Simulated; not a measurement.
Problem. Np+, 92 electrons, occupied as [Rn] 5f4 7s1 6f1 (not the ground configuration). Calculated with a radial shooting solver on a logarithmic mesh with Libxc functionals: Dirac Kohn-Sham, BLYP, spin-unpolarised, spherical densities, point nucleus; open shells are shared between the two j in proportion to 2j + 1. Some entries of the table are withheld. Estimate them.

orbital,occ.,eigenvalue (eV),<r^2> (bohr^2),r(max) (bohr)
1s1/2,2,-118959.8,0.0002533,0.007950
2s1/2,2,-22316.97,0.003728,0.04771
2p1/2,2,-21521.41,0.002564,0.03396
2p3/2,4,-17478.27,0.003729,0.04303
3s1/2,2,-5661.801,0.02413,0.1348
3p1/2,2,-5301.491,0.02166,0.1247
3p3/2,4,-4367.179,0.02778,0.1427
3d3/2,4,-3801.503,0.02081,0.1096
3d5/2,6,-3613.214,0.02244,0.1144
4s1/2,2,-1460.594,0.1117,0.2998
4p1/2,2,-1298.007,0.1113,0.2957
4p3/2,4,-1053.066,0.1387,0.3305
4d3/2,4,-795.6188,0.1377,0.3181
4d5/2,6,-750.7607,0.1463,0.3281
4f5/2,6,-412.2212,(1),(2)
4f7/2,8,-400.4220,(3),(4)
5s1/2,2,-335.2729,0.4770,0.6213
5p1/2,2,-271.7034,0.5176,(5)
5p3/2,4,-212.8800,0.6452,(6)
5d3/2,4,-120.1354,0.8143,0.7664
5d5/2,6,-111.3953,0.8691,0.7900
6s1/2,2,-60.6030,2.301,1.318
6p1/2,2,-42.0572,2.874,1.437
6p3/2,4,-32.2834,3.763,1.630
5f5/2,1.71429,-15.4375,2.257,1.011
5f7/2,2.28571,-14.4513,2.395,1.031
7s1/2,1,-12.4235,13.52,3.139
6f5/2,0.428571,(7),(8),7.099
6f7/2,0.571429,(9),(10),7.168

Solution. 
(1) 4f5/2 <r^2> (bohr^2): 0.1392
(2) 4f5/2 r(max) (bohr): 0.2783
(3) 4f7/2 <r^2> (bohr^2): 0.1434
(4) 4f7/2 r(max) (bohr): 0.2827
(5) 5p1/2 r(max) (bohr): 0.6388
(6) 5p3/2 r(max) (bohr): 0.7109
(7) 6f5/2 eigenvalue (eV): -2.3596
(8) 6f5/2 <r^2> (bohr^2): 74.09
(9) 6f7/2 eigenvalue (eV): -2.3455
(10) 6f7/2 <r^2> (bohr^2): 75.23

Timing: the calculation behind this took 0.27 s (wall time) on one thread (processor not recorded).
